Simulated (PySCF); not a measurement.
Isomers of C5H7FO3, one GFN2-xTB conformer each. Single-point energies are computed at PBE0/pcSseg-1 (PySCF, gas phase, no added dispersion term), electronic only.

```tsv
SMILES	GFN2-xTB relative energy (kcal/mol)
O=C1OCC[C@H](CF)O1	0.0
C=C[C@@H]1OCO[C@@H](F)O1	25.3
C=C[C@@H]1OCO[C@H](F)O1	28.6
CO/C(F)=C/OC(C)=O	29.0
```

Conformers: `[O:1]=[C:2]1[O:3][CH2:4][CH2:5][C@H:6]([CH2:7][F:8])[O:9]1` with C5–C6–C7–F8 -46°, O1–C2–O3–C4 -173°, C2–O3–C4–C5 -41°, O3–C4–C5–C6 56°, C4–C5–C6–C7 84°; `[CH2:1]=[CH:2][C@@H:3]1[O:4][CH2:5][O:6][C@@H:7]([F:8])[O:9]1` with C1–C2–C3–O4 -122°, C2–C3–O4–C5 -175°, C3–O4–C5–O6 58°, O4–C5–O6–C7 -53°, C5–O6–C7–F8 -72°; `[CH2:1]=[CH:2][C@@H:3]1[O:4][CH2:5][O:6][C@H:7]([F:8])[O:9]1` with C1–C2–C3–O4 -129°, C2–C3–O4–C5 -162°, C3–O4–C5–O6 63°, O4–C5–O6–C7 -24°, C5–O6–C7–F8 89°; `[CH3:1][O:2]/[C:3]([F:4])=[CH:5]/[O:6][C:7]([CH3:8])=[O:9]` with C1–O2–C3–F4 0°, C3–C5–O6–C7 180°, C5–O6–C7–C8 180°.

Problem. What does PBE0/pcSseg-1 give for the same structures?

Solution. 
| SMILES | PBE0/pcSseg-1 E (Eh) | PBE0/pcSseg-1 (kcal/mol) | GFN2-xTB (kcal/mol) | point group |
| --- | --- | --- | --- | --- |
| O=C1OCC[C@H](CF)O1 | -519.65205 | 0.0 | 0.0 | C1 |
| CO/C(F)=C/OC(C)=O | -519.61291 | 24.6 | 29.0 | Cs |
| C=C[C@@H]1OCO[C@@H](F)O1 | -519.60966 | 26.6 | 25.3 | C1 |
| C=C[C@@H]1OCO[C@H](F)O1 | -519.60419 | 30.0 | 28.6 | C1 |

Both levels put the same isomer lowest; measured from each level's own lowest isomer, the values differ by up to 4.4 kcal/mol (CO/C(F)=C/OC(C)=O: 29.0 against 24.6). As drawn, the lowest has a C=O bond and a C(=O)–O unit, which the highest lacks; the highest has a C=C bond outside aromatic rings, which the lowest lacks. Neighbours under 2.5 kcal/mol apart (CO/C(F)=C/OC(C)=O and C=C[C@@H]1OCO[C@@H](F)O1) can change places with a better method, another conformer or zero-point energy. C=C[C@@H]1OCO[C@@H](F)O1 and C=C[C@@H]1OCO[C@H](F)O1 are stereoisomers, 3.4 kcal/mol apart in the conformers taken.

Problem. Which frontier levels, dipoles and rotational constants go with these structures?

Solution. 
| SMILES | HOMO (eV, PBE0/pcSseg-1) | LUMO (eV) | dipole (D) | A, B, C (MHz) |
| --- | --- | --- | --- | --- |
| O=C1OCC[C@H](CF)O1 | -8.17 | 0.74 | 6.30 | 2706, 1349, 1164 |
| CO/C(F)=C/OC(C)=O | -6.34 | 0.06 | 2.81 | 5056, 708.2, 626.1 |
| C=C[C@@H]1OCO[C@@H](F)O1 | -8.39 | -0.31 | 1.32 | 3185, 1246, 1040 |
| C=C[C@@H]1OCO[C@H](F)O1 | -8.18 | -0.21 | 2.21 | 3111, 1348, 1139 |

Time and hardware: 4 timed runs behind this (PBE0/pcSseg-1 NMR shielding; inputs of 16 atoms) took 21 to 45 s of wall time each, on one thread of various Arm Neoverse and Intel Xeon processors. The hosts were shared with other jobs, which can slow a run.
